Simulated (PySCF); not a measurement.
## Bonding in (NaMe)2 ring

Species: (NaMe)2 ring, C₂H₆Na₂.
Z-matrix (Å and degrees, PBE0-D3(BJ)/def2-SVP geometry), rows numbered from 1:
```
Na
C   1  2.4665
Na  2  2.4710  1   65.20
C   1  2.4677  2  114.87  3    -1.39
H   2  1.1106  1  105.96  3   110.19
H   2  1.1123  1   88.98  3  -145.37
H   2  1.1128  1  144.99  3   -35.95
H   4  1.1124  1  140.65  2    51.86
H   4  1.1125  1   86.53  2   156.30
H   4  1.1104  1  111.29  2  -100.28
```

Bond orders from the PBE0/pcSseg-1 density (PySCF). Isolated species at its PBE0-D3(BJ)/def2-SVP geometry, gas phase.

(1) Set the Mayer orders of the bonds between heavy atoms beside their lengths.

(2) And the bonds to hydrogen?

(3) Sum the orders of all bonds at each heavy atom with more than one neighbour.

Answers

(1) 
| bond | length (Å) | Mayer order |
| --- | --- | --- |
| Na1–C2 | 2.467 | 0.220 |
| Na1–C4 | 2.468 | 0.224 |
| C2–Na3 | 2.471 | 0.225 |
| Na3–C4 | 2.469 | 0.221 |

(2) C–H: 0.97 to 0.98 (6 bonds).

(3) Na1 0.444, C2 3.361, Na3 0.446, C4 3.361. Orders between atoms that aren't bonded are not in these sums.

For a closed shell the Mayer order of atoms A and B is Σ (PS)μν (PS)νμ over the basis functions μ on A and ν on B, with P the density and S the overlap matrix.

Time and hardware: the PBE0/pcSseg-1 NMR shielding run behind this (10 atoms in its input) took 6 s on one thread (processor not recorded).
